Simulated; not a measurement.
`[CH3][Ga]([SH])[CH2]F`, charge 0, multiplicity 1.

(1) Give a relaxed structure at PBE0-D4/def2-TZVP. (Estimate.)

Results:

(1) Computed: 
Z-matrix (Å, degrees):
```
C
Ga 1 1.957
H 1 1.090 2 112.0
H 1 1.093 2 109.6 3 -120.9
H 1 1.092 2 109.8 3 121.3
S 2 2.214 1 121.3 3 3.6
C 2 1.990 1 125.5 3 -176.5
H 6 1.343 2 94.6 1 0.0
F 7 1.394 2 110.6 1 0.4
H 7 1.095 2 111.4 1 120.6
H 7 1.095 2 111.4 1 -119.8
```
Point group Cs.
This is one stationary point; other conformers may exist.

Wall time of a run on this molecule (11 atoms): PBE0-D4/def2-TZVP relaxation, 32 s. It ran on 4 threads of Arm Neoverse V2. The host was shared, and the program was a development build.
